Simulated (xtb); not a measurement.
Br$_{3}$Sn, charge +1, singlet, geometry from GFN2-xTB (such geometries of metal compounds can be far from the true shape); GFN2-xTB with ALPB(water) (xtb).

Starting point, a job that works:

The xtb input:
```
$ xtb mol.xyz --gfn 2 --chrg 1 --uhf 0 --alpb water --json

# file mol.xyz
4

Sn    -0.00000000     0.00000000     0.00000000
Br    -1.99407378    -1.54743063    -0.18843106
Br    -0.04903946     2.26951936    -1.11948875
Br     2.04311323    -0.72208873     1.30791981
```

It converges to -14.06531 Eh.

Edit:
```diff
-$ xtb mol.xyz --gfn 2 --chrg 1 --uhf 0 --alpb water --json
+$ xtb mol.xyz --gfn 2 --chrg 1 --uhf 1 --alpb water --json
```

### Question
What happens when this is run?

### Answer
--uhf was given the multiplicity, not the number of unpaired electrons. The program accepts it and gives the same energy as the correct input, -14.06531 Eh, so here the slip does no harm.

Edit:
```diff
-$ xtb mol.xyz --gfn 2 --chrg 1 --uhf 0 --alpb water --json
+$ xtb mol.xyz --gfn 2 --chrg 1 --uhf 0 --alpb tfh --json
```

### Question
What happens when this is run?

### Answer
The solvent name is misspelt. The program stops before any SCF cycle: `-1- solv_model_loadInternalParam: solvent: 'tfh' is not parametrized`.

Edit:
```diff
 # file mol.xyz
-4
+5
+Br   -1.99407378   -1.54743063   -0.18843106
```

### Question
What happens when this is run?

### Answer
The line of atom 2 was pasted twice. The program stops before any SCF cycle: `-1- Found *very* short distance of  0.000E+00 for Br2-Br3`.

Edit:
```diff
-$ xtb mol.xyz --gfn 2 --chrg 1 --uhf 0 --alpb water --json
+$ xtb mol.xyz --gfn 2 --chrg 1 --uhf 0 --alpb water --gnf2 --json
```

### Question
What happens when this is run?

### Answer
An option is misspelt. The program ignores the option; the run is otherwise unchanged.
